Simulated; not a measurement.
Reactions of C3H8OS (`COCCS`).

Isolated molecules relaxed with PBE0-D4/def2-TZVP; ΔE leaves out vibrations. CBS: MP2 limit from def2 TZ/QZ plus the TZ coupled-cluster correction, frozen cores. This one scheme is used for every species. No spin–orbit coupling; open shells (•) take unrestricted orbitals. One conformer a species, not always the lowest.

| reaction | HF/CBS(def2) (kJ/mol) |
| --- | --- |
| `COCCS` + `C#C` → `C#CCOC` + CH₃SH | -7 |
| `COCCS` → `OCCCS` | -27 |
| `COCCS` → `[CH2]` (triplet) + `COCS` | 295 |
| `COCCS` + `CF` → `COCCCF` + H₂S | -25 |
| `COCCS` → `CCS(C)=O` | 48 |
| `COCCS` + `O[SiH2]S` → `SCO[SiH2]S` + `COC` | 58 |
| `COCCS` + H₂O → `COCO` + CH₃SH | 8 |
| `COCCS` + NH₃ → `COCCN` + H₂S | 24 |
| `COCCS` → `[CH2]COC`• + `[SH]`• | 197 |
| `COCCS` + CH₃SH → `CSCCS` + CH₃OH | -4 |

Problem. Give the CCSD(T)/CBS values in the same order. (Best estimate.)

Solution. Computed: 1, -36, 437, -22, 13, 62, 29, 32, 340, -28 kJ/mol.

Largest T1 diagnostic: 0.014, for `CCS(C)=O`.

Wall times of runs on species here: PBE0-D4/def2-TZVP vibrational analysis (16 runs), 0.8 s to 6.3 min each. They ran on 2 to 8 threads of various AMD EPYC, Arm Neoverse and Intel Xeon processors (where recorded). Some shared hosts; development build.
